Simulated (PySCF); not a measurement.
In(Cl)(OH)(OMe) (CH4ClInO2), SMILES C[O][In]([OH])[Cl].

The structure is a stationary point at PBE0-D3(BJ)/def2-SVP. The structure was generated by enumeration; whether it is a known compound was not checked. The def2 effective core potentials stand for the cores of In; spin–orbit coupling is left out. Other conformers were not sampled.

Two levels are set side by side: TDA-PBE/def2-SVPD (PySCF) and TDA-CAM-B3LYP/def2-SVPD (PySCF). Vertical, same geometry. The lowest singlet is HOMO→LUMO 100 % with PBE and HOMO→LUMO 94 % with the other functional; states are paired by order. Differences are taken from unrounded values.

| quantity | TDA-CAM-B3LYP | TDA-PBE | TDA-PBE minus TDA-CAM-B3LYP |
|---|---|---|---|
| lowest singlet excitation (eV) | 4.49 | 3.33 | -1.16 |
| lowest triplet excitation (TDA) (eV) | 4.10 | 3.03 | -1.07 |
| first bright state (f over 0.05) (eV) | 5.20 | 4.15 | -1.05 |
| its oscillator strength | 0.08 | 0.06 | -0.01 |

A lower first singlet is the usual sign of a functional without exact exchange. Differences between two approximate levels are no errors against the true value.

Rough cost on one machine, each run with all the roots and properties that it gave: TDA-CAM-B3LYP against TDA-PBE about 4 times.
